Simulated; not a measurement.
Question: Ds, configuration [Rn] 5f14 6d9 7s1 (a chosen configuration; the ground configuration is not known). Calculated with a radial shooting solver on a logarithmic mesh with Libxc functionals: non-relativistic Kohn-Sham, PBE, spin-polarised, spherical densities, point nucleus; open shells are filled with parallel spins first (spin-orbit coupling, left out, can overturn this in heavy ions); relativity is left out, which matters for an element this heavy. Some entries of the table are withheld. Estimate them.

| orbital | occ. | eigenvalue (Ry) | <1/r> (bohr^-1) | <r> (bohr) |
|---|---|---|---|---|
| 1s up | 1 | -10700.54 | 109.4 | 0.01373 |
| 1s down | 1 | -10700.54 | 109.4 | 0.01373 |
| 2s up | 1 | -1924.535 | 26.15 | 0.05709 |
| 2s down | 1 | -1924.532 | 26.15 | 0.05709 |
| 2p up | 3 | -1872.990 | 26.20 | 0.04804 |
| 2p down | 3 | -1872.987 | 26.20 | 0.04804 |
| 3s up | 1 | -514.8389 | 10.46 | 0.1402 |
| 3s down | 1 | -514.8377 | 10.46 | 0.1402 |
| 3p up | 3 | -488.6033 | 10.44 | 0.1324 |
| 3p down | 3 | -488.6021 | 10.44 | 0.1324 |
| 3d up | 5 | -439.5518 | 10.41 | 0.1139 |
| 3d down | 5 | -439.5500 | 10.41 | 0.1139 |
| 4s up | 1 | -143.1973 | 4.909 | 0.2901 |
| 4s down | 1 | -143.1954 | 4.909 | 0.2901 |
| 4p up | 3 | -130.3249 | 4.843 | 0.2871 |
| 4p down | 3 | -130.3229 | 4.843 | 0.2871 |
| 4d up | 5 | -106.1276 | 4.718 | 0.2784 |
| 4d down | 5 | -106.1252 | 4.718 | 0.2784 |
| 4f up | 7 | -72.04403 | 4.538 | 0.2570 |
| 4f down | 7 | -72.04176 | 4.538 | 0.2570 |
| 5s up | 1 | -33.96162 | 2.410 | 0.5700 |
| 5s down | 1 | -33.95735 | 2.410 | 0.5700 |
| 5p up | 3 | -28.38313 | 2.327 | 0.5842 |
| 5p down | 3 | -28.37885 | 2.327 | 0.5842 |
| 5d up | 5 | -18.26929 | 2.149 | 0.6189 |
| 5d down | 5 | -18.26461 | 2.149 | 0.6189 |
| 5f up | 7 | -5.44935 | 1.799 | 0.7184 |
| 5f down | 7 | -5.44177 | 1.800 | 0.7179 |
| 6s up | 1 | -5.00853 | 1.068 | 1.219 |
| 6s down | 1 | -4.97620 | 1.070 | 1.217 |
| 6p up | 3 | -3.23950 | 0.9691 | (1) |
| 6p down | 3 | -3.20217 | 0.9714 | (2) |
| 6d up | 5 | -0.59205 | 0.6995 | 1.855 |
| 6d down | 4 | -0.54001 | 0.7040 | 1.843 |
| 7s up | 1 | -0.29712 | 0.3369 | 3.690 |
| 7s down | 0 | -0.23573 | 0.3334 | 3.728 |

Answer: 
(1) 6p up <r> (bohr): 1.334
(2) 6p down <r> (bohr): 1.331

Cost: the calculation behind this took 0.31 s of wall time on one thread (processor not recorded).
